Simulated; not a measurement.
Values are calculated unless marked as measured or tabulated.
Dispersion coefficients C6 (hartree bohr^6) between ground-configuration atoms and ions, from the Casimir-Polder integral (3/pi) of alpha_A(iw) alpha_B(iw). Code: a radial shooting solver on a logarithmic mesh with Libxc functionals. Model: scalar-relativistic Kohn-Sham, LDA (Slater exchange, Perdew-Wang correlation), spin-unpolarised, spherical densities, finite nucleus; Fermi nuclear charge, rms radius of each element as measured or else 0.836 A^(1/3) + 0.57 fm. Response by self-consistent Sternheimer equations with the Hartree and adiabatic LDA kernel, the relativistic mass of each level held fixed and spin-orbit coupling left out.

| C6 | Li | Be+ | B2+ | C3+ | N4+ | O5+ | F6+ | Ne7+ |
|---|---|---|---|---|---|---|---|---|
| Li | 1185 |  |  |  |  |  |  |  |
| Be+ | 228.0 | 52.21 |  |  |  |  |  |  |
| B2+ | 80.19 | 19.96 | 8.001 |  |  |  |  |  |
| C3+ | 37.09 | 9.701 | 4.009 | 2.050 |  |  |  |  |
| N4+ | 20.11 | 5.438 | 2.297 | 1.192 | 0.7009 |  |  |  |
| O5+ | 12.10 | 3.353 | 1.440 | 0.7559 | 0.4483 | 0.2887 |  |  |
| F6+ | 7.827 | 2.211 | 0.9624 | 0.5101 | 0.3047 | 0.1973 | 0.1355 |  |
| Ne7+ | 5.348 | 1.534 | 0.6752 | 0.3607 | 0.2167 | 0.1410 | 0.09723 | 0.07003 |

Static polarisabilities (bohr^3): Li ([He] 2s1) 146.2, Be+ ([He] 2s1) 20.06, B2+ ([He] 2s1) 6.279, C3+ ([He] 2s1) 2.734, N4+ ([He] 2s1) 1.428, O5+ ([He] 2s1) 0.8365, F6+ ([He] 2s1) 0.5309, Ne7+ ([He] 2s1) 0.3572. The combination rule 2 Ca Cb / ((alpha_b/alpha_a) Ca + (alpha_a/alpha_b) Cb) gives 1.191 for C3+-N4+, against 1.192 from the integral.

Time and hardware: 8 timed runs behind this needed 0.08 to 2.7 s of wall time each (median 0.08 s), on one thread (processor not recorded).
